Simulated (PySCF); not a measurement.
Isomers of C4H4F4O2, one GFN2-xTB conformer each. Single-point energies are computed at PBE0/pcSseg-1 (PySCF, gas phase, no added dispersion term), electronic only.

Task: Rank them by PBE0/pcSseg-1 energy, lowest first (kcal/mol).
A. `[F:1][C@@H:2]1[CH2:3][O:4][C@@H:5]1[O:6][C:7]([F:8])([F:9])[F:10]` with O4–C5–O6–C7 79°, F1–C2–C3–O4 -126°, C2–C3–O4–C5 10°, C3–O4–C5–O6 102°, F1–C2–C5–O4 126°
B. `[F:1][C@@H:2]1[O:3][CH2:4][C@H:5]([C:6]([F:7])([F:8])[F:9])[O:10]1` with F1–C2–O3–C4 -83°, C2–O3–C4–C5 -28°, O3–C4–C5–C6 132°, C4–C5–O10–C2 9°
C. `[F:1][CH:2]([F:3])[O:4][C@@H:5]1[O:6][C@@H:7]1[CH:8]([F:9])[F:10]` with F1–C2–O4–C5 -72°, C2–O4–C5–O6 -75°, O6–C7–C8–F9 -150°
D. `[CH3:1][O:2]/[C:3](=[CH:4]/[F:5])[O:6][C:7]([F:8])([F:9])[F:10]` with C1–O2–C3–C4 1°, O2–C3–O6–C7 -17°
E. `[F:1][C@@H:2]1[O:3][CH2:4][C@@H:5]([C:6]([F:7])([F:8])[F:9])[O:10]1` with F1–C2–O3–C4 -82°, C2–O3–C4–C5 -28°, O3–C4–C5–C6 -106°, C4–C5–O10–C2 9°
F. `[F:1][CH:2]([F:3])[C@@H:4]1[O:5][C@H:6]([F:7])[O:8][C@@H:9]1[F:10]` with F1–C2–C4–O5 -63°, C2–C4–O5–C6 -104°, C4–O5–C6–F7 86°, O5–C6–O8–C9 35°, C6–O8–C9–F10 96°
G. `[F:1][C:2]([F:3])([F:4])[C@@:5]1([F:6])[CH2:7][O:8][CH2:9][O:10]1` with C2–C5–C7–O8 117°, C5–C7–O8–C9 25°, C7–O8–C9–O10 -37°, O8–C9–O10–C5 34°

Result: E (0.0), B (0.4), F (6.9), G (9.3), A (24.1), C (31.9), D (35.5).

As drawn, the highest has a C=C bond outside aromatic rings, which the lowest lacks. Neighbours under 2.5 kcal/mol apart (F[C@@H]1OC[C@@H](C(F)(F)F)O1 and F[C@@H]1OC[C@H](C(F)(F)F)O1; FC(F)[C@@H]1O[C@H](F)O[C@@H]1F and FC(F)(F)[C@@]1(F)COCO1) can change places with a better method, another conformer or zero-point energy. F[C@@H]1OC[C@@H](C(F)(F)F)O1 and F[C@@H]1OC[C@H](C(F)(F)F)O1 are stereoisomers, 0.4 kcal/mol apart in the conformers taken. GFN2-xTB itself gives, in the same order: 0.0, 0.6, 1.8, 10.5, 18.0, 27.4, 21.9. Both levels put the same isomer lowest; measured from each level's own lowest isomer, the values differ by up to 13.6 kcal/mol (CO/C(=C/F)OC(F)(F)F: 21.9 against 35.5).

Task: Which frontier levels, dipoles and rotational constants go with these structures?

Result: 
```csv
SMILES,"HOMO (eV, PBE0/pcSseg-1)",LUMO (eV),dipole (D),"A, B, C (MHz)"
F[C@@H]1OC[C@@H](C(F)(F)F)O1,-8.90,1.19,1.46,"2881, 891.4, 828.2"
F[C@@H]1OC[C@H](C(F)(F)F)O1,-8.92,1.08,2.72,"2464, 1028, 949.5"
FC(F)[C@@H]1O[C@H](F)O[C@@H]1F,-9.19,1.06,2.46,"2087, 1151, 927.4"
FC(F)(F)[C@@]1(F)COCO1,-8.57,1.43,2.27,"2281, 1100, 1054"
F[C@@H]1CO[C@@H]1OC(F)(F)F,-8.75,0.96,3.60,"2542, 877.8, 774.1"
FC(F)O[C@@H]1O[C@@H]1C(F)F,-9.24,1.22,1.89,"2761, 651.9, 596.6"
CO/C(=C/F)OC(F)(F)F,-7.00,0.71,4.33,"1841, 1017, 742.5"
```

Timing: 7 timed runs behind this (PBE0/pcSseg-1 NMR shielding; inputs of 14 atoms) took 35 to 77 s of wall time each (median 57 s), on one thread of Arm Neoverse N1 or Arm Neoverse V1 (where recorded). Some hosts were shared with other jobs.
